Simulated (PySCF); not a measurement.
PySCF was given this input:
```python
from pyscf import gto, scf, dft

mol = gto.M(
    atom='''
Se   -0.171048    0.207352    0.487115
Cl   -1.497105   -1.145492   -0.461723
Cl    0.200067    1.623498   -1.044456
Cl    1.639134   -0.892711    0.531949
''',
    basis='aug-cc-pvdz',
    charge=1,
    spin=0,
    verbose=5,
)

mf = dft.RKS(mol)
mf.xc = 'm06l'
mf = mf.density_fit(auxbasis='def2-universal-jkfit')
mf.kernel()
```

Problem. Predict the nuclear repulsion energy from DF-M06L/aug-cc-pVDZ run with PySCF.

Solution. 572.1384 Eh

Problem. What total energy does DF-M06L/aug-cc-pVDZ give?

Solution. -3781.7424 Eh

Problem. Predict the HOMO energy from DF-M06L/aug-cc-pVDZ.

Solution. -14.19 eV

Problem. What is the computed number of basis functions (DF-M06L/aug-cc-pVDZ)?

Solution. 117
